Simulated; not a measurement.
Reactions of `F[SiH2][GeH3]`.

Calculated with an electronic-structure code (gas phase, PBE0-D4/def2-TZVP geometries, no zero-point term in ΔE). CCSD(T)/CBS adds triple-zeta CCSD(T) − MP2 to the extrapolated MP2 energy (def2 sets, frozen cores). This one scheme is used for every species. Functionals use def2-TZVPP. For Ge outer-core shells are correlated without core-valence functions, which leaves a few kJ/mol of doubt a bond. Scalar relativity is left out up to krypton. One conformer a species, not always the lowest.

```csv
reaction,ωB97X-V (kcal/mol),B2PLYP (kcal/mol),ωB97M-V (kcal/mol)
`F[SiH2][GeH3]` + `B[SiH2]O` → `O[SiH2][BH][GeH3]` + `F[SiH3]`,1.9,1.8,1.7
`F[SiH2][GeH3]` + `N[SiH2]C(F)[SiH3]` → `F[SiH2]C(F)[SiH3]` + `N[SiH2][GeH3]`,0.4,0.2,0.4
`F[SiH2][GeH3]` + `N[SiH](F)Cl` → `F[SiH](Cl)[NH][GeH3]` + `F[SiH3]`,-0.2,-0.6,-0.1
`F[SiH2][GeH3]` + `F[CH2][GeH2][Cl]` → `F[SiH](Cl)[GeH3]` + `F[CH2][GeH3]`,-7.3,-7.2,-7.9
`F[SiH2][GeH3]` + `[NH2][AlH2]` → `[AlH2][NH][SiH2][GeH3]` + H–F,18.1,18.8,17.6
`F[SiH2][GeH3]` + `NC[SiH](N)F` → `N[SiH](F)[SiH2]F` + `N[CH2][GeH3]`,11.7,11.8,13.1
`F[SiH2][GeH3]` + `C=N` → `C=N[SiH2][GeH3]` + H–F,21.9,22.1,21.5
`F[SiH2][GeH3]` + `NBO` → `NBO[SiH2]F` + GeH₄,-25.5,-26.6,-26.1
`F[SiH2][GeH3]` + `CN[SiH](O)O` → `CN([SiH2]F)[SiH](O)O` + GeH₄,-16.2,-15.7,-17.2
`F[SiH2][GeH3]` + `NCF` → `FCN[SiH2]F` + GeH₄,-13.5,-13.8,-14.2
```

Q: Give the CCSD(T)/CBS values in the same order. (Estimate.)

A: The calculation gave: 0.8, 0.2, -0.6, -8.0, 16.1, 11.7, 20.5, -25.8, -16.2, -13.5 kcal/mol.

Largest T1 diagnostic: 0.013, for `C=N[SiH2][GeH3]`.

Wall-clock times of runs on species here (2 to 15 atoms): PBE0-D4/def2-TZVPP single point (27 runs), 0.15 to 15 s each on 2 to 4 threads, plus one NVIDIA H100 GPU for one of the runs; CCSD(T)/def2-TZVPP single point (27 runs), 0.25 s to 6.2 min each on 2 to 4 threads, plus one NVIDIA H100 GPU for one of the runs. They ran on various AMD EPYC, Arm Neoverse and Intel Xeon processors (where recorded). Some hosts and some GPUs were shared, so the times are rough. The program was a development build.
